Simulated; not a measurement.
Ideal-gas functions of `NB1OC1F` at 400 K and 1 bar, from a frequency run at PBE0-D4/def2-TZVP.

Molar mass 74.85 g/mol, point group C1 (symmetry number 1), electronic degeneracy 1, moments of inertia 37.761, 143.935, 166.426 u Å². Harmonic wavenumbers (cm⁻¹, unscaled): 204, 328, 440, 475, 544, 593, 728, 861, 944, 1102, 1108, 1284, 1358, 1587, 1734, 3157, 3632, 3735.

Use S(trans) = R[1.5 ln M + 2.5 ln T − 1.1517]; rotational temperatures θ = 24.2544 K / I; S(rot) = R[ln(√π/σ · √(T³/θAθBθC)) + 1.5]; for each mode x = 1.438777 ν̃/T, S = R[x/(eˣ − 1) − ln(1 − e⁻ˣ)] and H = RT x/(eˣ − 1); 1 cm⁻¹ = 0.0119627 kJ/mol; R = 8.31446 J/(mol·K).

**Question.** By hand: the entropy, in J/(mol·K).

**Answer.** Translation 168.8. Rotation: θ = 0.6423, 0.1685, 0.1457 K, giving 109.2. Vibration, mode by mode: 11.07, 7.41, 5.31, 4.80, 3.94, 3.43, 2.34, 1.60, 1.26, 0.80, 0.78, 0.47, 0.37, 0.19, 0.12, 0.00, 0.00, 0.00, in all 43.9. Electronic 0.0. Sum 321.9 J/(mol·K).

**Question.** By hand: H − E and G − E in kJ/mol, counted from the electronic energy.

**Answer.** Zero-point energy ½ × 23814 × 0.0119627 = 142.4; thermal vibration 11.1; translation, rotation and pV give 4 RT = 13.3. H − E = 166.8 kJ/mol, and G − E = 166.8 − 400 × 321.9/1000 = 38.0 kJ/mol.

Vibration gives 14 % of the entropy. The sum counts one conformer and one mirror image; others add a mixing term.

Wall-clock times of runs on this molecule (8 atoms): PBE0-D4/def2-TZVP relaxation, 24 s; PBE0-D4/def2-TZVP vibrational analysis, 1.8 min. They ran on 2 threads of Arm Neoverse V2. The hosts were shared, and the program was a development build.
